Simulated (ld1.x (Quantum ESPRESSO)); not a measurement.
# PBEsol ultrasoft dataset for Fr (Z = 87), scalar-relativistic all-electron reference.

```json
{
  "Element": "francium",
  "Generator": "ld1.x (Quantum ESPRESSO) 7.5",
  "Type": "ultrasoft",
  "Functional": "PBEsol",
  "Relativity": "scalar-relativistic",
  "Frozen core": "[Rn]",
  "Valence charge": "1",
  "Reference configuration": "6d0 7s0.5 7p0.5",
  "Partial waves": "7s (bound): rcut 3.55, rcutus 4.35 bohr; 7s channel at 3.75 Ry: rcut 3.55, rcutus 4.35 bohr; 7p (bound): rcut 3.60, rcutus 4.15 bohr; 7p channel at 0.8 Ry: rcut 3.60, rcutus 4.15 bohr; 6d (bound, empty): rcut 3.70, rcutus 4.35 bohr; 6d channel at 0.6 Ry: rcut 3.70, rcutus 4.35 bohr",
  "Local potential": "all-electron potential smoothed inside 4.20 bohr (lloc = -1)",
  "Core correction": "none",
  "Augmentation charge": "PSQ, inside the norm-conserving radii"
}
```

All-electron outer shells of the reference configuration (PBEsol, scalar-relativistic, ld1.x):

```csv
shell,level (eV),outermost node (bohr),outermost maximum (bohr)
6s,-29.32,0.88,1.58
6p,-13.00,1.01,1.93
7s,-2.56,2.11,4.47
7p,-0.97,2.79,7.18
6d,-0.63,1.28,3.94
```

(1) Is a potential produced?

Results:

(1) No. ld1.x (Quantum ESPRESSO) 7.5 stopped with "run_pseudo: Errors in PS-KS equation": the pseudo-atom solver did not find the valence states with the expected number of nodes, which is the usual sign of a ghost state. Before that it printed "Warning: n=1, l=0 expected 0 nodes, found 1".

Run time: the calculation behind this lasted 0.6 s of wall time on one thread (processor not recorded).
